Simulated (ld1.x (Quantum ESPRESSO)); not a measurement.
# Building the RRKJ potential for Re (Z = 75) (PBE, scalar-relativistic).

Input for ld1.x (Quantum ESPRESSO) 7.5:

```
&input
   title='Re', zed=75., rel=1, dft='PBE', iswitch=3,
   config='[Xe] 4f14 5d5 6s1.5 6p0.5',
   nld=3, rlderiv=2.05, eminld=-8.0, emaxld=5.0, deld=0.04
 /
 &inputp
   pseudotype=2, tm=.false., lloc=2,
   nlcc=.false.,
   file_pseudopw='Re.UPF', file_wfcaegen='ae.wfc', file_wfcncgen='nc.wfc', file_beta='beta', file_chi='chi'
 /
3
5S  1  0   2.00   0.00  1.65  1.65  0.0
5P  2  1   6.00   0.00  1.25  1.25  0.0
5D  3  2   5.00   0.00  1.90  1.90  0.0
 &test
   configts(1)='5s2 5p6 5d5 6s1.5 6p0.5'
 /
```

Command:

```bash
ld1.x < Re.in > Re.out
```

Output (shortened: banner, matrices, multipoles, cross overlaps and the repeated all-electron block are left out):

```
[... start of the log left out ...]

     s(1S/1S) =  1.000000  <r> =   0.0180  <r2> =    0.0004  r(max) =   0.0112
     s(2S/2S) =  1.000000  <r> =   0.0762  <r2> =    0.0069  r(max) =   0.0644
     s(2P/2P) =  1.000000  <r> =   0.0683  <r2> =    0.0057  r(max) =   0.0527
     s(3S/3S) =  1.000000  <r> =   0.1974  <r2> =    0.0446  r(max) =   0.1818
     s(3P/3P) =  1.000000  <r> =   0.1979  <r2> =    0.0454  r(max) =   0.1795
     s(4S/4S) =  1.000000  <r> =   0.4405  <r2> =    0.2190  r(max) =   0.4148
     s(4P/4P) =  1.000000  <r> =   0.4686  <r2> =    0.2497  r(max) =   0.4306
     s(3D/3D) =  1.000000  <r> =   0.1792  <r2> =    0.0376  r(max) =   0.1470
     s(5S/5S) =  1.000000  <r> =   1.0357  <r2> =    1.2048  r(max) =   0.9347
     s(5P/5P) =  1.000000  <r> =   1.2078  <r2> =    1.6537  r(max) =   1.0592
     s(4D/4D) =  1.000000  <r> =   0.5000  <r2> =    0.2895  r(max) =   0.4415
     s(4F/4F) =  1.000000  <r> =   0.5805  <r2> =    0.4193  r(max) =   0.4148
     s(5D/5D) =  1.000000  <r> =   1.9102  <r2> =    4.4240  r(max) =   1.4120
     s(6S/6S) =  1.000000  <r> =   3.0336  <r2> =   10.5179  r(max) =   2.5409
     s(6P/6P) =  1.000000  <r> =   4.6391  <r2> =   25.4104  r(max) =   3.5609

     ------------------------ End of All-electron run ------------------------

     --------------------- Generating NC pseudopotential ---------------------

      Generating local pot.: lloc=2, matching radius rcloc =   1.9000

      Wfc   5S  rcut= 1.661  Estimated cut-off energy=       49.09 Ry
      This function has    0 nodes for 0 < r <    1.661

      Wfc   5P  rcut= 1.262  Estimated cut-off energy=      111.36 Ry
     l=   1 Node at 0.23931177
      This function has    1 nodes for 0 < r <    1.262

 %%%%%%%%%%%%%%%%%%%%%%%%%%%%%%%%%%%%%%%%%%%%%%%%%%%%%%%%%%%%%%%%%%%%%%%%%%%%%%
     Error in routine compute_phi (1):
     phi has nodes before r_c
 %%%%%%%%%%%%%%%%%%%%%%%%%%%%%%%%%%%%%%%%%%%%%%%%%%%%%%%%%%%%%%%%%%%%%%%%%%%%%%

     stopping ...
```

The run stopped because the RRKJ expansion in Bessel functions gave a pseudo-wave with a node inside its radius.

The run took about 0.15 s on one core of a shared server CPU.
